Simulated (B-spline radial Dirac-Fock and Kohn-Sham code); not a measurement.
**M4 emission of Md²⁺**

System: the Md²⁺ ion, configuration 1s2 2s2 2p6 3s2 3p6 3d10 4s2 4p6 4d10 4f14 5s2 5p6 5d10 5f13 6s2 6p6.

The run's input, task.json:

```json
{"items": [{
  "Z": 101,
  "q": 2,
  "cfg": [[1, 0, 2], [2, 0, 2], [2, 1, 6], [3, 0, 2], [3, 1, 6], [3, 2, 10], [4, 0, 2], [4, 1, 6], [4, 2, 10], [4, 3, 14], [5, 0, 2], [5, 1, 6], [5, 2, 10], [5, 3, 13], [6, 0, 2], [6, 1, 6]],
  "A": 258,
  "rrms": 5.8921,
  "do": ["binding", "quiet", "decay"],
  "holes": ["K", "L1", "L2", "L3", "M1", "M2", "M3", "M4", "M5", "N1", "N2", "N3", "N4", "N5", "N6", "N7"]
}]}
```

Command: `python xray_run.py task.json out`

The computed values come from a B-spline atomic structure program: independent-particle rates on relativistic LDA orbitals of the hole state (multipoles up to L = 3, Coulomb Auger matrix elements, transition energies from Dirac-Fock).

```
 line  multipole  energy (eV)  rate (s⁻¹)  share (%)
M4-N2         E1       3065.4    2.03e+13       3.91
M4-N3         E1       3463.0    1.54e+12      0.296
M4-N6         E1            –    4.45e+14       85.5
M4-O2         E1       4502.2    5.03e+12      0.966
M4-O3         E1       4604.0    3.85e+11     0.0739
M4-P2         E1       4853.2    8.39e+11      0.161
M4-O6         E1       4885.8    4.73e+13       9.08
```

The listed lines hold 100.0 % of the radiative rate. A dash stands for an energy that rests on an unreliable hole state. The radiative width is 0.342 eV in the length form and 0.345 eV in the velocity form; the two differ because the transition energies are not eigenvalue differences of the potential that gave the orbitals.
